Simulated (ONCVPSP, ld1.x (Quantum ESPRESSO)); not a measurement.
Pseudopotentials across the periodic table

Generated with ld1.x 7.5 (TM, RRKJ, ultrasoft, PAW), atompaw 4.2 or ONCVPSP 4.0.1. The cutoff is in Ry: for ld1.x and atompaw files where the sum of valence levels is converged to 10 mRy in a Bessel basis, for ONCV files where the hardest occupied wave has 1 mHa per electron of residual kinetic energy. The error is the largest all-electron minus pseudo excitation energy over each file’s own four to seven test configurations (ionisations up to +4, promotions, holes and added fractions of an electron), all of which were solved. The labels leave out finer settings (local radius, basis sizes, second energies), which also bear on the numbers. Spin-polarised tests are not counted. The rows are a selection from randomly drawn settings: files with unsolved tests, undetermined cutoffs or missed reference levels are left out.

A true bound ghost makes a file unfit for plane-wave use even where its test errors are small: the radial tests pick states by their node count and pass the ghost by.

```csv
element,potential,cutoff (Ry),largest error (meV),bound ghosts
P,"ONCV, LDA (Perdew-Wang 92), scalar-relativistic, rc 0.40/0.80/0.85 (spd), local smoothed, core correction yes, reference 2s2 2p6 3s2 3p3, qcut 29.5/17.1/10.9, projectors 2/2/1",442,+8.6,none
Ir,"TM, PBE, scalar-relativistic, rc 1.95/2.75/1.35 (spd), local d, core correction no, reference 5d7 6s0 6p0",40,+108,"s, p"
Bi,"ONCV, PBEsol, scalar-relativistic, rc 1.15/1.75/1.90 (spd), local smoothed, core correction no, reference 5s2 5p6 5d10 6s1.75 6p3.25, qcut 9.2/7.2/6.7, projectors 2/2/1",73,-11,none
At,"ONCV, revPBE, scalar-relativistic, rc 1.20/1.35/1.55 (spd), local smoothed, core correction no, reference 5s2 5p6 5d10 6s2 6p5, qcut 8.1/8.1/8, projectors 2/2/1",89,-316,none
Ra,"ONCV, PBEsol, scalar-relativistic, rc 2.55/2.25/2.45 (spd), local smoothed, core correction yes, reference 6s2 6p6 7s2, qcut 4.3/4.1/3.3, projectors 2/2/2",18,-85,s
```

Problem. Fill in the row for Ar: ONCV, LDA (Perdew-Zunger), scalar-relativistic, rc 1.05/1.40 (sp), local smoothed, core correction yes, reference 3s2 3p5, qcut 7.9/6.6, projectors 2/1.

Solution. cutoff 215 Ry, largest error +141 meV, bound ghosts: s.

Problem. Fill in the row for Hf: TM, PBEsol, non-relativistic, rc 2.80/3.25/2.05 (spd), local s, core correction no, reference 5d1 6s0 6p0.

Solution. cutoff 21 Ry, largest error +990 meV, bound ghosts: none.

Timing: 7 timed runs behind this took 1.4 to 7 s of wall time each (median 4.2 s), on one thread (processor not recorded).
